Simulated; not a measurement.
Consider the formal exchange of groups at a C–Sb bond: `[OH][SbH][CH2][SiH3]` + `[AlH2][SiH3]` → `[AlH2][SiH2]C[SiH3]` + `[OH][SbH2]`.

Isolated molecules relaxed with PBE0-D4/def2-TZVP; ΔE leaves out vibrations. CCSD(T)/CBS is the MP2 limit (def2-TZVPP, def2-QZVPP) plus CCSD(T) − MP2 in def2-TZVPP, frozen cores. This one scheme is used for every species. DFT in def2-TZVPP. B3LYP here is the variant with VWN-RPA as its local correlation; programs differ in this. Elements past krypton have def2 core potentials. For Sb outer-core shells are correlated without core-valence functions, which leaves a few kJ/mol of doubt a bond. Each species was taken in one conformer, which may not be the lowest.

```json
{"level": "PBE-D4", "ΔE (kcal/mol)": "-5.1", "difference from CCSD(T)/CBS": "-3.3"}
{"level": "r2SCAN-D4", "ΔE (kcal/mol)": "-4.7", "difference from CCSD(T)/CBS": "-2.9"}
{"level": "PBE0-D4", "ΔE (kcal/mol)": "-5.2", "difference from CCSD(T)/CBS": "-3.4"}
{"level": "B3LYP-D4", "ΔE (kcal/mol)": "-2.4", "difference from CCSD(T)/CBS": "-0.6"}
{"level": "B2PLYP", "ΔE (kcal/mol)": "-1.5", "difference from CCSD(T)/CBS": "0.3"}
{"level": "PBE0", "ΔE (kcal/mol)": "-4.8", "difference from CCSD(T)/CBS": "-3.0"}
{"level": "B3LYP", "ΔE (kcal/mol)": "-1.6", "difference from CCSD(T)/CBS": "0.2"}
{"level": "SCS-MP2/def2-TZVPP", "ΔE (kcal/mol)": "-0.7", "difference from CCSD(T)/CBS": "1.1"}
{"level": "HF/CBS(def2)", "ΔE (kcal/mol)": "0.8", "difference from CCSD(T)/CBS": "2.6"}
{"level": "MP2/CBS(def2)", "ΔE (kcal/mol)": "-1.2", "difference from CCSD(T)/CBS": "0.6"}
{"level": "CCSD(T)/CBS", "ΔE (kcal/mol)": "-1.8", "difference from CCSD(T)/CBS": "0"}
```

Largest T1 diagnostic among the species: 0.014.

In def2-TZVPP, CCSD(T) changes the Hartree–Fock value by −2.9 kcal/mol (the triples alone add −0.4 kcal/mol) and MP2 changes it by −2.3 kcal/mol. The D4 term adds −0.8 kcal/mol with B3LYP and −0.4 kcal/mol with PBE0; it sums over pairs of atoms, weighted by their polarisabilities, and B3LYP, whose exchange is more repulsive, gets the larger term.

CCSD(T)/CBS has its own doubt, a few kJ/mol and more with outer-core shells, so smaller differences from it don't rank the levels.

Wall-clock times of runs on species here (5 to 13 atoms): PBE-D4/def2-TZVPP single point (4 runs), 1.2 to 3.3 s each on 2 to 4 threads; CCSD(T)/def2-QZVPP single point, 3.9 s on one NVIDIA H100 GPU, with 2 threads; B3LYP-D4/def2-TZVPP single point (4 runs), 1.4 to 6.5 s each on 2 to 4 threads; MP2/def2-QZVPP single point (3 runs), 4.6 to 29 s each on 2 to 4 threads; PBE0-D4/def2-TZVP relaxation (4 runs), 5.5 to 58 s each on 2 to 4 threads; CCSD(T)/def2-TZVPP single point (4 runs), 9 s to 4.5 min each on 2 to 4 threads. The processor was Arm Neoverse V1 (where recorded). Some hosts and some GPUs were shared, and the program was a development build.
